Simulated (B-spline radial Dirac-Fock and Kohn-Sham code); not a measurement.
## Two-hole binding energies of Ra⁷⁺

System: radium as Ra⁷⁺, [Xe] 4f14 5d10 6s2 6p1.

Calculated with an atomic code on a B-spline grid, using Dirac-Fock (average of configuration) total-energy differences with a finite nucleus, the Breit interaction including its frequency dependence, and self-energy and vacuum-polarisation corrections. U is the two-hole binding energy less the two single-hole energies, the effective repulsion of the holes after relaxation. Each two-hole energy is an average over J within one jj subconfiguration.

```
          holes  E(a) (eV)  E(b) (eV)  E(ab) (eV)  U (eV)
           1s⁻²   104003.1   104003.1    209876.2  1870.1
   1s⁻¹ 2p3/2⁻¹   104003.1    15537.6    119969.1   428.4
   1s⁻¹ 3d5/2⁻¹   104003.1     3200.3    107334.2   130.8
   2s⁻¹ 2p1/2⁻¹    19331.7    18577.1     38199.6   290.7
   2s⁻¹ 3p1/2⁻¹    19331.7     4582.5     24048.0   133.8
   2s⁻¹ 3p3/2⁻¹    19331.7     3884.1     23334.6   118.7
   2s⁻¹ 3d3/2⁻¹    19331.7     3343.0     22809.1   134.4
   2s⁻¹ 3d5/2⁻¹    19331.7     3200.3     22660.1   128.0
2p1/2⁻¹ 3d3/2⁻¹    18577.1     3343.0     22053.6   133.4
2p3/2⁻¹ 3d3/2⁻¹    15537.6     3343.0           ?       ?
        3p1/2⁻²     4582.5     4582.5      9268.1   103.0
        4f7/2⁻²      371.0      371.0       783.5    41.6
        5p3/2⁻²      249.8      249.8       523.1    23.6
        5d3/2⁻²      161.3      161.3       344.0    21.3
```

Q: Give the missing two-hole energy and U.

A: E(ab) = 19016.8 eV and U = 136.3 eV.

Run: 68 s of CPU time on 1 thread of Intel(R) Xeon(R) Platinum 8488C (shared host), peak memory 0.60 GiB.
